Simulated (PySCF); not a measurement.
Removal energies of Ac⁷¹⁺ from EOM-IP-GCCSD

Reference: closed-shell Ac⁷¹⁺, [Ar]; one electron is removed. Calculated with PySCF 2.14, two-component X2C-1e with screened spin-orbit coupling, an uncontracted even-tempered set (17 s from 9.2 bohr⁻², ratio 2.6; 15 p from 12 bohr⁻², ratio 2.6; 5 d from 12 bohr⁻², ratio 2.8; 3 f from 180 bohr⁻², ratio 2.8); frozen [Ne]; the 64 highest virtual spinors dropped; of the others 54 kept and the rest restored at second order. No Breit or QED terms. Binding energies in eV.

```tsv
level	Koopmans	second order	EOM-CCSD
3s1/2	10140.9	10129.7	10112.6
3p1/2	9851.0	9850.2	9850.1
3p3/2	8977.9	8979.3	8979.7
```

One-hole weights below 0.9, a sign of mixing with satellites: 3s1/2 (0.76).

For comparison, the ionisation energy of Ac⁷¹⁺ is 8970 ± 60 eV (theoretical estimate listed by NIST; NIST Atomic Spectra Database, ionization energies).
